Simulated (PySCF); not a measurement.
C4H2BrF.
SMILES: `C(=C1C(=C\1)Br)/F`

Method: MP2 and CCSD/aug-cc-pVDZ in PySCF, restricted Hartree–Fock reference, frozen core, non-relativistic, gas phase, PBE0-D3(BJ)/def2-SVP geometry.

E(HF) = -2824.34388 Eh.

(1) How large is the problem?

(2) What are the MP2 and CCSD correlation energies?

(3) What is the T1 diagnostic?

(4) How does correlation change the dipole moment?

## Answers

(1) 169 basis functions and 70 electrons; 14 orbitals frozen, which leaves o = 21 correlated occupied and v = 134 virtual orbitals. That is o·v = 2814 singles and o·v(o·v + 1)/2 = 3960705 distinct closed-shell doubles amplitudes before symmetry; the costliest CCSD step grows as o²v⁴ = 1.4 × 10^11.

(2) MP2 -0.8648 Eh and CCSD -0.8937 Eh, which gives totals of -2825.20870 and -2825.23755 Eh. That is 0.579 eV for each correlated electron at CCSD (2346 kJ/mol in all, 0.032 % of the total energy); MP2 gives 96.8 % of the CCSD value.

(3) 0.0121, below the customary warning level of 0.02. It is the norm of the spatial-orbital singles amplitudes over the root of the number of correlated electrons, so the norm is 0.078.

(4) HF gives 2.69 D and CCSD (unrelaxed density) 2.30 D, a change of -0.39 D.

No triples correction and no basis-set extrapolation were made.

Time and hardware: the PySCF run behind this (8 atoms in its input) took 12 min on one thread of Arm Neoverse V1, with a peak memory of 3 GiB. The host was shared, so the time is rough.
